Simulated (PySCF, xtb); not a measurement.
B(H)2(OH)(HNMe2) (C2H10BNO), SMILES BO.CNC (of its parts, which are bonded in the computed structure), neutral, multiplicity 1.

Harmonic wavenumbers (cm⁻¹) from GFN2-xTB (xtb) at its own minimum, in rising order: 79, 194, 216, 234, 280, 342, 388, 419, 503, 821, 929, 952, 988, 1009, 1017, 1059, 1081, 1125, 1185, 1198, 1226, 1232, 1361, 1405, 1416, 1469, 1478, 1480, 1490, 2390, 2460, 2948, 2951, 3024, 3031, 3041, 3051, 3357, 3668.

What does PBE-D3(BJ)/def2-SVP in PySCF give at its own minimum? (The exact figures need the calculation; the answer reports its results.)

103, 210, 223, 252, 304, 350, 385, 431, 592, 800, 898, 923, 994, 1012, 1037, 1063, 1105, 1127, 1155, 1195, 1209, 1231, 1356, 1380, 1388, 1416, 1422, 1425, 1437, 2315, 2372, 2972, 2978, 3070, 3076, 3098, 3102, 3396, 3786. Paired by order, the mean absolute difference is 32 cm⁻¹ and the zero-point energies are 80.8 and 80.9 kcal/mol.
